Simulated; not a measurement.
A structure relaxed at r2SCAN-D4/def2-SVP, charge -1, doublet:

Cartesian coordinates in Å:
```
C -0.3106 2.9995 -6.6171
C 0.5946 -0.5463 0.2158
C -0.1262 2.3730 -5.4561
C 0.2770 0.6398 -2.0498
C 1.6792 -4.1630 6.9581
C 1.8784 -4.7808 8.0898
C -5.5022 6.7233 -6.2239
C 0.9347 -1.7423 2.4723
C 1.4875 -3.5616 5.8531
C 1.2971 -2.9484 4.7194
C 0.1286 1.2210 -3.1697
C 0.7633 -1.1496 1.3582
C 2.4841 -6.6209 11.4432
C -1.2261 3.9632 -7.2782
C -0.0154 1.8149 -4.3263
C -0.1259 3.4142 -7.9325
C 0.4347 0.0408 -0.9020
C -2.3201 4.6834 -7.0413
C -4.4447 6.0412 -6.4861
C 2.2812 -6.0089 10.3296
C -3.3597 5.3421 -6.7563
C 2.0757 -5.3838 9.1903
C 1.1147 -2.3507 3.6097
```

Problem. Give its formula and point group.

Solution. the cluster C23⁻. Point group Cs (tolerance 0.1 Å).

Problem. Summarise the bond lengths by kind (pairs closer than 1.2 times the sum of covalent radii, bridged metal pairs left out).

Solution. 23 × C–C 1.26 to 1.48 Å.

Another isomer (doublet) lies 1.82 eV lower at PBE0-D4/def2-TZVP; other spin states weren't run for this one.

Run time: the r2SCAN-D4/def2-SVP relaxation behind this (23 atoms in its input) took 56 s of wall time on one NVIDIA H100 GPU, with 2 threads of AMD EPYC 7R13. The host and GPU were shared, and the program was a development build.
